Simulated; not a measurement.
Reactions of BH₇NSbSi, SMILES `N[B]([SiH3])[SbH2]`.

Computed with an electronic-structure code on PBE0-D4/def2-TZVP structures; ΔE is electronic, products minus reactants. CCSD(T)/CBS is the MP2 limit (def2-TZVPP, def2-QZVPP) plus CCSD(T) − MP2 in def2-TZVPP, frozen cores. This one scheme is used for every species. Functionals use def2-TZVPP. def2 core potentials past Kr. For Ga, Ge, Sb outer-core shells are correlated without core-valence functions, which leaves a few kJ/mol of doubt a bond. Scalar relativity is left out up to krypton. One conformer a species, not always the lowest.

```tsv
reaction	r2SCAN-D4 (kJ/mol)	PBE-D4 (kJ/mol)
`N[B]([SiH3])[SbH2]` + BH₃ → `BB(N)[SiH3]` + `[SbH3]`	9	7
`N[B]([SiH3])[SbH2]` + GeH₄ → `N[B]([SiH3])[GeH3]` + `[SbH3]`	10	9
`N[B]([SiH3])[SbH2]` + H–F → `NB(F)[SiH3]` + `[SbH3]`	-128	-114
`N[B]([SiH3])[SbH2]` + `C=C` → `C=CB(N)[SiH3]` + `[SbH3]`	-4	-1
`N[B]([SiH3])[SbH2]` + H₂ → `N[BH][SbH2]` + SiH₄	-27	-20
`N[B]([SiH3])[SbH2]` + `[SiH3][GaH][SH]` → `[SiH3][S][GaH][SiH3]` + `N[BH][SbH2]`	-68	-60
```

(1) Give the CCSD(T)/CBS values in the same order. (An estimate is asked.)

Largest T1 diagnostic: 0.014, for `N[B]([SiH3])[SbH2]`.

## Answers

(1) The calculation gave: 28, 14, -108, 6, -30, -71 kJ/mol.

Wall-clock times of runs on species here (2 to 13 atoms): PBE-D4/def2-TZVPP single point (15 runs), 0.1 to 3 s each; CCSD(T)/def2-TZVPP single point (15 runs), 0.1 s to 3.7 min each. They ran on 2 to 4 threads of various AMD EPYC, Arm Neoverse and Intel Xeon processors (where recorded). Some hosts were shared, so the times are rough. The program was a development build.
